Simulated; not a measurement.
Values are calculated unless marked as measured or tabulated.
Tb+, configuration [Xe] 4f9 6s1.

Code: a radial shooting solver on a logarithmic mesh with Libxc functionals. Model: non-relativistic Kohn-Sham, PBE, spin-polarised, spherical densities, point nucleus; open shells are filled with parallel spins first (spin-orbit coupling, left out, can overturn this in heavy ions); relativity is left out, which matters for an element this heavy.

Energy parts (Ry):
part                       energy
total                 -22459.1425
kinetic                22452.5329
electron-nucleus      -53316.3045
Hartree                 8896.2521
exchange-correlation    -491.6230

Orbitals (lengths in bohr, moments of r in powers of bohr; r(max) is where P^2 peaks; r(90%) holds 90 % of the orbital's charge):
| orbital | occ. | eigenvalue (Ry) | r(max) | r(90%) | <r^4> | <r> |
|---|---|---|---|---|---|---|
| 1s up | 1 | -3574.150 | 0.01547 | 0.0415 | 1.337e-06 | 0.02333 |
| 1s down | 1 | -3574.149 | 0.01547 | 0.0415 | 1.337e-06 | 0.02333 |
| 2s up | 1 | -571.0465 | 0.08471 | 0.152 | 0.0002248 | 0.09925 |
| 2s down | 1 | -571.0413 | 0.08471 | 0.152 | 0.0002248 | 0.09925 |
| 2p up | 3 | -543.7580 | 0.06592 | 0.136 | 0.0001431 | 0.08415 |
| 2p down | 3 | -543.7549 | 0.06592 | 0.136 | 0.0001431 | 0.08415 |
| 3s up | 1 | -126.2987 | 0.2356 | 0.374 | 0.008322 | 0.2558 |
| 3s down | 1 | -126.1267 | 0.2355 | 0.373 | 0.008298 | 0.2557 |
| 3p up | 3 | -114.0946 | 0.2230 | 0.366 | 0.007598 | 0.2456 |
| 3p down | 3 | -113.9382 | 0.2229 | 0.366 | 0.007573 | 0.2454 |
| 3d up | 5 | -91.35261 | 0.1778 | 0.338 | 0.005455 | 0.2177 |
| 3d down | 5 | -91.24024 | 0.1777 | 0.338 | 0.005429 | 0.2175 |
| 4s up | 1 | -24.88017 | 0.5371 | 0.828 | 0.2051 | 0.5771 |
| 4s down | 1 | -24.56232 | 0.5370 | 0.828 | 0.2054 | 0.5773 |
| 4p up | 3 | -20.08136 | 0.5420 | 0.858 | 0.2348 | 0.5905 |
| 4p down | 3 | -19.76441 | 0.5419 | 0.859 | 0.2356 | 0.5907 |
| 4d up | 5 | -11.51261 | 0.5481 | 0.938 | 0.3337 | 0.6247 |
| 4d down | 5 | -11.19769 | 0.5481 | 0.940 | 0.3372 | 0.6256 |
| 4f up | 7 | -1.05379 | 0.5445 | 1.45 | 2.623 | 0.8391 |
| 4f down | 2 | -0.77362 | 0.5470 | 1.54 | 3.677 | 0.8775 |
| 5s up | 1 | -3.52538 | 1.263 | 2.05 | 7.675 | 1.418 |
| 5s down | 1 | -3.38554 | 1.276 | 2.07 | 8.061 | 1.436 |
| 5p up | 3 | -2.25834 | 1.384 | 2.36 | 13.58 | 1.606 |
| 5p down | 3 | -2.14617 | 1.403 | 2.40 | 14.36 | 1.630 |
| 6s up | 1 | -0.62734 | 3.507 | 5.73 | 460.3 | 3.960 |
| 6s down | 0 | -0.54641 | 3.477 | 5.62 | 433.5 | 3.898 |

The highest occupied level is 6s up at -8.535 eV. The density falls to 0.001 e/bohr^3 at r = 4.52 bohr. Virial ratio -V/T = 2.00029. Summed over all electrons, <r^2> = 57.55 bohr^2, which gives a Langevin (diamagnetic) susceptibility term of -45.6 x 10^-6 cm^3/mol.

Run time: the run behind this needed 0.27 s of wall time on one thread (processor not recorded).
